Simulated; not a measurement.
Results of a calculation; reference values are marked as such.
Initial-state core-level shifts of the radon ion Rn+ when its valence configuration changes from [Hg] 6p5. Level of theory: scalar-relativistic Kohn-Sham, BLYP, spin-unpolarised, spherical densities, point nucleus (a radial shooting solver on a logarithmic mesh with Libxc functionals). Shifts are changes of the shell-averaged eigenvalues in eV (positive: less bound).

| valence | 3s | 4s | 4d | 5p |
|---|---|---|---|---|
| [Xe] 4f14 5d9 6s2 6p6 | -7.332 | -7.120 | -7.085 | -5.891 |
| [Xe] 4f14 5d10 6s1 6p6 | -1.769 | -1.769 | -1.763 | -1.691 |
| [Xe] 4f13.5 5d10 6s2 6p5.5 | -14.017 | -11.951 | -11.167 | -4.871 |
| [Xe] 4f13 5d10 6s2 6p6 | -28.254 | -24.024 | -22.443 | -9.763 |

Cost: 5 timed runs behind this needed 0.15 to 0.17 s of wall time each (median 0.16 s), on one thread (processor not recorded).
